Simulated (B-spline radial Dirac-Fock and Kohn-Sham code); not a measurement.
## Core-hole lifetimes of Rn⁴⁺

System: Rn⁴⁺, 1s2 2s2 2p6 3s2 3p6 3d10 4s2 4p6 4d10 4f14 5s2 5p6 5d10 6s2 6p2.

The run's input, task.json:

```json
{"items": [{
  "Z": 86,
  "q": 4,
  "cfg": [[1, 0, 2], [2, 0, 2], [2, 1, 6], [3, 0, 2], [3, 1, 6], [3, 2, 10], [4, 0, 2], [4, 1, 6], [4, 2, 10], [4, 3, 14], [5, 0, 2], [5, 1, 6], [5, 2, 10], [6, 0, 2], [6, 1, 2]],
  "A": 222,
  "rrms": 5.6915,
  "do": ["binding", "quiet", "decay"],
  "holes": ["K", "L1", "L2", "L3", "M1", "M2", "M3", "M4", "M5", "N1", "N2", "N3", "N4", "N5", "N6", "N7"]
}]}
```

Command: `python xray_run.py task.json out`

Calculated with a radial finite-basis atomic code, using one-electron (LDA, Dirac) transition rates at Dirac-Fock energies.

Partial widths are in eV. Coster-Kronig decay leaves a hole in the same principal shell; its rates are the weakest part of the model, often 1.5 to 2.5 times too large and more for N holes. Holes without an open Auger channel, or with an unreliable SCF state, are not listed.

| hole | radiative | Auger | Coster-Kronig | total | fluorescence yield | lifetime (fs) |
| --- | --- | --- | --- | --- | --- | --- |
| K | 69.1 | 1.85 | 0 | 70.9 | 0.974 | 0.00928 |
| L1 | 1.74 | 2.14 | 11.2 | 15.1 | 0.115 | 0.0437 |
| L2 | 3.01 | 3.03 | 0.806 | 6.85 | ? | ? |
| L3 | 2.60 | 4.24 | 0 | 6.84 | 0.380 | 0.0963 |
| M1 | 0.0742 | 1.45 | 17.4 | 18.9 | 0.00393 | 0.0349 |
| M2 | 0.0830 | 1.55 | 12.0 | 13.6 | 0.00611 | 0.0484 |
| M3 | 0.0907 | 2.05 | 8.46 | 10.6 | 0.00855 | 0.0621 |
| M4 | 0.114 | 2.80 | 0.186 | 3.10 | 0.0366 | 0.212 |
| M5 | 0.106 | 2.97 | 0 | 3.08 | 0.0345 | 0.214 |
| N1 | 0.00348 | 0.313 | 12.6 | 12.9 | 0.000269 | 0.0509 |
| N2 | 0.00493 | 0.325 | 12.7 | 13.0 | 0.000379 | 0.0506 |
| N3 | 0.00342 | 0.362 | 7.86 | 8.23 | 0.000416 | 0.0800 |
| N4 | 0.00275 | 0.486 | 6.09 | 6.57 | 0.000419 | 0.100 |
| N5 | 0.00224 | 0.553 | 5.11 | 5.67 | 0.000395 | 0.116 |
| N6 | 5.03e-05 | 0.0853 | 0 | 0.0853 | 0.000590 | 7.72 |
| N7 | 4.62e-05 | 0.0817 | 0 | 0.0818 | 0.000565 | 8.05 |

Problem. What are the fluorescence yield and the lifetime of the L2 hole?

Solution. The yield is the radiative width over the total, 0.440, and the lifetime is ħ/Γ = 0.0961 fs.
